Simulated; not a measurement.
Results of a calculation; reference values are marked as such.
The table gives one normalised radial function P(r) = r R(r) of Pa3+ in [Rn] 5f0.5 7s1.5 (r in bohr). Level of theory: scalar-relativistic Kohn-Sham, r2SCAN, spin-unpolarised, spherical densities, finite nucleus; meta-GGA in the generalised Kohn-Sham scheme; Fermi nuclear charge, rms radius 5.6995 fm (a radial shooting solver on a logarithmic mesh with Libxc functionals).

r               P
0.0006444   0.0011
0.0007562   0.0014
0.0008803   0.0018
0.001033    0.0023
0.001203    0.0029
0.001411    0.0037
0.001643    0.0048
0.001928    0.0062
0.002245    0.0078
0.002613    0.0100
0.003067    0.0128
0.00357     0.0162
0.004189    0.0207
0.004877    0.0260
0.005723    0.0330
0.006663    0.0411
0.007819    0.0514
0.009103    0.0631
0.0106      0.0767
0.01244     0.0929
0.01448     0.1098
0.01699     0.1282
0.01978     0.1451
0.02321     0.1600
0.02702     0.1687
0.03171     0.1685
0.03691     0.1555
0.04297     0.1269
0.05043     0.0775
0.05871     0.0132
0.06889    -0.0671
0.0802     -0.1442
0.09412    -0.2088
0.1096     -0.2345
0.1286     -0.2061
0.1497     -0.1193
0.1743      0.0148
0.2045      0.1735
0.2381      0.2922
0.2794      0.3293
0.3252      0.2504
0.3817      0.0559
0.4443     -0.1823
0.5214     -0.4014
0.607      -0.4944
0.7067     -0.4245
0.8293     -0.1790
0.9654      0.1568
1.133       0.5185
1.319       0.7790
1.548       0.9027
1.802       0.8694
2.114       0.7151
2.462       0.5169
2.866       0.3259
3.363       0.1726
3.915       0.0819
4.594       0.0314
5.348       0.0104
6.276       0.0026
7.307       0.0005
8.575       0.0001
9.982       0.0000

Which n and l does it have? It may be an empty orbital.

Answer. n = 6, l = 1: the number of nodes gives n - l - 1 = 4, the rise at small r (about r^(l+1), flatter next to the nucleus through relativity) gives l, and the extent must fit the shell. The curve is that of 6p. 6p: eigenvalue -51.080 eV, 4 radial nodes at r = 0.0604, 0.172, 0.396, 0.902 bohr, <r> = 1.76 bohr, 90 % of the charge inside 2.51 bohr.

The run behind this took 0.11 s (wall time) on one thread (processor not recorded).
